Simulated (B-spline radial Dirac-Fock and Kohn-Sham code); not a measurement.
**Magnetic form factor of the 4d shell of Bh⁷⁰⁺**

System: Bh⁷⁰⁺ in the configuration [Kr] 4d1 (predicted ground configuration).

Calculated with a radial B-spline solver, using Dirac-Fock orbitals of the configuration average with a finite nucleus. ⟨j_K⟩ is the integral of the 4d radial density with the spherical Bessel function j_K(4πsr), s = sin θ/λ.

```csv
s (Å⁻¹),⟨j0⟩,⟨j2⟩,⟨j4⟩
0,1.0000,0.0000,0.0000
0.05,0.9987,0.0005,0.0000
0.1,0.9949,0.0020,0.0000
0.15,0.9886,0.0046,0.0000
0.2,0.9798,0.0081,0.0000
0.25,0.9685,0.0125,0.0001
0.3,0.9550,0.0179,0.0001
0.35,0.9391,0.0241,0.0002
0.4,0.9212,0.0311,0.0004
0.45,0.9012,0.0388,0.0006
0.5,0.8792,0.0471,0.0008
0.6,0.8303,0.0656,0.0017
0.7,0.7754,0.0856,0.0031
0.8,0.7160,0.1066,0.0050
0.9,0.6534,0.1278,0.0077
1,0.5891,0.1486,0.0111
1.1,0.5242,0.1682,0.0154
1.2,0.4601,0.1860,0.0206
1.4,0.3387,0.2145,0.0335
1.6,0.2323,0.2314,0.0491
```

Radial moments of the shell: ⟨r²⟩ = 0.06927, ⟨r⁴⟩ = 0.006980, ⟨r⁶⟩ = 0.0009115 in powers of bohr.
